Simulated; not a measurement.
Input (RI-MP2/def2-QZVPPD):
A basis named .json is the Basis Set Exchange file of that set.

Input:
```yaml
crystal:
  periodic: [false, false, false]
  atoms:
    - {symbol: La, position_ang: [1.00962381, 0.08757299, -0.02854715]}
    - {symbol: I, position_ang: [-0.75828555, 1.91921352, -1.56982251]}
    - {symbol: I, position_ang: [-0.32753628, -2.01339579, 1.60052416]}
basis:
  gaussian:
    orbitals: def2-QZVPPD.json
    fitting: {mean_field: def2-universal-jkfit, correlation: def2-QZVPPD-RIFIT.json}
total_charge: 1
magnetization: {spin_polarized: false}
correlation: {method: mp2, electrons: outside_noble_gas}
```

Output:

```
Functional definition: HF
integrals: 0.36 GiB planned
663 factors; integrals over basis functions are off by at most 9.5e-1 eV
mean field: 0.95 GiB planned
mean field evaluation 1: about -16988.2309 eV, gradient 2.8e1 eV
mean field evaluation 2: about -16990.4635 eV, gradient 2.2e1 eV
mean field evaluation 4: about -16991.5370 eV, gradient 1.4e0 eV
mean field evaluation 8: about -16991.5469 eV, gradient 8.3e-7 eV
mean field -16991.54690433 eV, -624.4278314500 hartree, gradient 8.3e-7 eV, S^2 0.000000; 0 other end points of the search recorded, 0 dependent functions left out
22 core orbitals not correlated
836 factors; their error is unknown
reference -16991.54690433 eV, -624.4278314500 hartree; 8, 8 occupied and 233, 233 virtual orbitals, 836 factors
second order -9.54074366 eV of doubles, -0.00000000 eV of singles
Total energy: -17001.08764799 eV, -624.7784473127 hartree
```

This state (charge 1, singlet) is run at the relaxed geometry of the species with charge 0 and multiplicity 2.
